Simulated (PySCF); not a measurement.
**Computed structure and properties of [Ra(MeCN)]2+**

System: [Ra(MeCN)]2+ (singlet); start: template (C3v). Method: PySCF 2.14.0, RKS PBE0, Ra CRENBL with ECP78, N def2-SVP, C def2-SVP, H def2-SVP; non-relativistic Hamiltonian with scalar-relativistic core potentials where named; density fitting; no spin-orbit coupling.

Input of the relaxation:

```python
mol = gto.M(atom='''
Ra     0.00001     0.00000    -0.64761
N     -0.00003    -0.00000     2.24239
C     -0.00005    -0.00000     3.40239
C     -0.00007    -0.00000     4.86239
H     -1.02775     0.00001     5.22567
H      0.51375    -0.89000     5.22569
H      0.51377     0.88999     5.22569''',
    basis={'Ra': 'CRENBL', 'N': 'def2-SVP', 'C': 'def2-SVP', 'H': 'def2-SVP'},
    ecp={'Ra': 'CRENBL'},
    charge=2, spin=0)
mf = dft.RKS(mol, xc='PBE0')
mf.grids.atom_grid = (50, 194)
mf = mf.density_fit()  # fitting sets: Ra AutoAux, N def2-universal-JKFIT, C def2-universal-JKFIT, H def2-universal-JKFIT
mf.conv_tol = 1e-08; mf.max_cycle = 55
mf.kernel(dm0)  # dm0: converged density of the start geometry
# quasi-Newton relaxation in Cartesian coordinates to a largest gradient under 0.00045 Eh/bohr, steps kept in the point group
```

Run from Python with OMP_NUM_THREADS=2; the lines above give its settings. Where DIIS fails, smearing, a level shift and second-order steps follow.
It took 14 s on 2 threads of Arm Neoverse V2, on a shared host, from the converged density of the start.

Course of the relaxation:

```json
{"step": "0", "energy above end (eV)": "0.0939", "largest force component within the symmetry (eV/Å)": "0.954"}
{"step": "1", "energy above end (eV)": "0.0513", "largest force component within the symmetry (eV/Å)": "0.624"}
{"step": "2", "energy above end (eV)": "0.0102", "largest force component within the symmetry (eV/Å)": "0.624"}
{"step": "3", "energy above end (eV)": "0.0024", "largest force component within the symmetry (eV/Å)": "0.622"}
{"step": "4", "energy above end (eV)": "0.0001", "largest force component within the symmetry (eV/Å)": "0.134"}
{"step": "5", "energy above end (eV)": "0.0000", "largest force component within the symmetry (eV/Å)": "0.018"}
{"step": "6", "energy above end (eV)": "0.0000", "largest force component within the symmetry (eV/Å)": "0.001"}
```

Relaxed geometry (C3v):

```xyz
7

Ra    0.0000    0.0000   -0.4745
N     0.0000    0.0000    2.2226
C    -0.0001    0.0000    3.3841
C    -0.0001    0.0000    4.8227
H    -1.0376    0.0000    5.1939
H     0.5187   -0.8985    5.1939
H     0.5187    0.8985    5.1939
```

```
      contact      Å
Ra1–N2 (MeCN)  2.697
```

On the finer grid (75, 302):

The HOMO is -17.79 eV. The LUMO is -9.92 eV, the dipole about the centre of mass is 3.35 D and the set of Mulliken populations of Ra1 outside the core potential is s 2.04, p 6.02, d 0.12. The D3(BJ) dispersion energy (not in the energies) is -0.131 eV.

```csv
atom,Mulliken (e),Löwdin (e),spin (e)
Ra1,1.82,1.71,0.00
N2,-0.28,-0.19,0.00
C3,-0.02,0.20,0.00
C4,-0.01,-0.05,0.00
H5,0.16,0.11,0.00
H6,0.16,0.11,0.00
H7,0.16,0.11,0.00
```

A rough frequency check found all modes real, so this is a minimum.

Taking off one MeCN (charge 0, singlet; the rest: singlet) in vacuum, both parts rigid, costs 2.58 eV; the small basis without counterpoise inflates it. Parting with an electron moved from the ligand to the metal can be far cheaper, even downhill.

Rigid scan of MeCN along the line from its metal:

distance to N2 (Å), energy (eV) and a bar:
```
     2.40      0.368 ##############################
     2.50      0.144 ############
     2.60      0.031 ###
     2.70      0.000 
     2.80      0.025 ##
     2.90      0.087 #######
     3.10      0.275 ######################
```

One start shape was tried, so this needn't be the lowest isomer.
